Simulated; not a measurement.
Computed with an electronic-structure code on PBE0-D4/def2-TZVP structures; ΔE is electronic, products minus reactants. CCSD(T)/CBS is the MP2 limit (def2-TZVPP, def2-QZVPP) plus CCSD(T) − MP2 in def2-TZVPP, frozen cores. DFT in def2-TZVPP. B3LYP here is the variant with VWN-RPA as its local correlation; programs differ in this. For Ge outer-core shells are correlated without core-valence functions, which leaves a few kJ/mol of doubt a bond. Scalar relativity is left out up to krypton. One conformer a species, not always the lowest.

`CO[SiH2][SiH2]O` + `CO[SiH2][NH][GeH3]` → `CO[SiH2]N[SiH2]O` + `CO[SiH2][GeH3]`  (redistribution)

(1) Is it downhill or uphill in electronic energy at CCSD(T)/CBS, and by how much? (Estimate.)

(2) What do these levels give: B3LYP-D4, B3LYP, SCS-MP2/def2-TZVPP, HF/def2-QZVPP, MP2/def2-QZVPP, HF/CBS(def2)? (An estimate is asked.)

Largest T1 diagnostic among the species: 0.012.

## Answers

(1) Computed: Downhill: ΔE = -0.99 eV.

(2) Computed: B3LYP-D4 -1.00, B3LYP -0.92, SCS-MP2/def2-TZVPP -0.94, HF/def2-QZVPP -0.86, MP2/def2-QZVPP -1.01, HF/CBS(def2) -0.86 eV.

The D4 term adds −0.08 eV with B3LYP and −0.04 eV with PBE0; it sums over pairs of atoms, weighted by their polarisabilities, and B3LYP, whose exchange is more repulsive, gets the larger term. In def2-TZVPP, CCSD(T) changes the Hartree–Fock value by −0.10 eV (the triples alone add −0.01 eV) and MP2 changes it by −0.13 eV.

Wall times of runs on species here (12 to 15 atoms): PBE0-D4/def2-TZVPP single point (4 runs), 2.5 to 15 s each on 2 to 4 threads, plus one NVIDIA H100 GPU for 3 of the runs; PBE0-D4/def2-TZVP vibrational analysis, 2.8 min on 4 threads. They ran on AMD EPYC 7R13 or Arm Neoverse V1. The hosts and some GPUs were shared with other jobs. The program was a development build.
